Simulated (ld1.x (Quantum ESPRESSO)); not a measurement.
# What the settings do to the TM potential of Pu (Z = 94)

Base potential:

plutonium (Pu), norm-conserving Troullier–Martins (Kleinman–Bylander form), made with ld1.x (Quantum ESPRESSO) 7.5 (BP86, scalar-relativistic). Core [Rn], reference 5f6 6d0 7s2 7p0. Waves: 7s (bound): rc 2.85 bohr; 7p (bound, empty): rc 4.20 bohr; 5f (bound): rc 1.40 bohr; 6d (bound, empty): rc 3.70 bohr. Local part: the d channel. Core correction: a·sin(br)/r model core inside 0.85 bohr.

All-electron outer shells of the reference configuration (BP86, scalar-relativistic, ld1.x):

```json
{"shell": "6s", "level (eV)": "-49.14", "outermost node (bohr)": "0.75", "outermost maximum (bohr)": "1.29"}
{"shell": "6p", "level (eV)": "-22.49", "outermost node (bohr)": "0.85", "outermost maximum (bohr)": "1.56"}
{"shell": "7s", "level (eV)": "-4.01", "outermost node (bohr)": "1.69", "outermost maximum (bohr)": "3.47"}
{"shell": "5f", "level (eV)": "-2.08", "outermost node (bohr)": "0.42", "outermost maximum (bohr)": "0.99"}
{"shell": "6d", "level (eV)": "-1.46", "outermost node (bohr)": "1.03", "outermost maximum (bohr)": "2.48"}
{"shell": "7p", "level (eV)": "-1.04", "outermost node (bohr)": "2.18", "outermost maximum (bohr)": "5.11"}
```

Cutoffs, loose and tight: the cutoffs (Ry, on a coarse ladder) from which the occupation-weighted sum of valence levels, in a spherical-Bessel basis at the reference potential, stays within 10 and 1 mRy of its value at 400 Ry. They do not see the model core or the augmentation charge, which bear on the density cutoff. Test errors are all-electron minus pseudo excitation energies from the reference, over the configurations 5f6 6d0 7s1 7p0; 5f6 6d0 7s0 7p0; 5f5 6d0 7s0 7p0; 5f6 6d1 7s1 7p0; 5f6 6d0 7s1 7p1; 5f6 6d0 7s0 7p2; 5f6 6d1 7s0 7p0. A dash means not determined; rows that change the core or the reference have their own tests. The largest error is taken over the tests solved by every variant that gives reliable tests at all: 5f5 6d0 7s0 7p0; 5f6 6d0 7s0 7p0; 5f6 6d0 7s0 7p2; 5f6 6d1 7s0 7p0.

A true bound ghost makes a file unfit for plane-wave use even where its test errors are small: the radial tests pick states by their node count and pass the ghost by. Where a test does run into it, the solver fails or the error is huge.

| change | outcome | cutoff, loose | cutoff, tight | bound ghosts | largest test error (meV) |
| --- | --- | --- | --- | --- | --- |
| base | generated | 120 Ry | 140 Ry | s | -943 |
| wave 7s (bound): rc 2.85 bohr becomes 7s (bound): rc 1.88 bohr | failed: run_pseudo: Errors in PS-KS equation | – | – | – | – |
| wave 7s (bound): rc 2.85 bohr becomes 7s (bound): rc 2.08 bohr | generated | 120 Ry | 160 Ry | s | -1334 |
| wave 7s (bound): rc 2.85 bohr becomes 7s (bound): rc 2.48 bohr | generated | 120 Ry | 140 Ry | s | -1107 |
| wave 7s (bound): rc 2.85 bohr becomes 7s (bound): rc 2.74 bohr | generated | 120 Ry | 140 Ry | s | -984 |
| wave 7s (bound): rc 2.85 bohr becomes 7s (bound): rc 3.06 bohr | generated | 120 Ry | 140 Ry | s | -916 |
| wave 7s (bound): rc 2.85 bohr becomes 7s (bound): rc 3.40 bohr | generated | 120 Ry | 140 Ry | s | -892 |
| wave 7s (bound): rc 2.85 bohr becomes 7s (bound): rc 3.62 bohr | generated | 120 Ry | 140 Ry | s | -902 |
| wave 7s (bound): rc 2.85 bohr becomes 7s (bound): rc 3.98 bohr | generated | 120 Ry | 140 Ry | s | -968 |
| wave 7s (bound): rc 2.85 bohr becomes 7s (bound): rc 4.28 bohr | generated | 120 Ry | 140 Ry | s | -1065 |

Reading the sweep of the s radius (base included, trends over the rows without a ghost): Bound ghosts are found at 2.08, 2.48, 2.74, 2.85, 3.06, 3.4, 3.62, 3.98, 4.28 bohr. Every judged row has one, so this setting neither creates nor removes them. The generation fails at 1.88 bohr.

Timing: 10 timed runs behind this (1 unconverged or failed) lasted 0.82 to 4.4 s of wall time each (median 2.8 s), on one thread (processor not recorded).
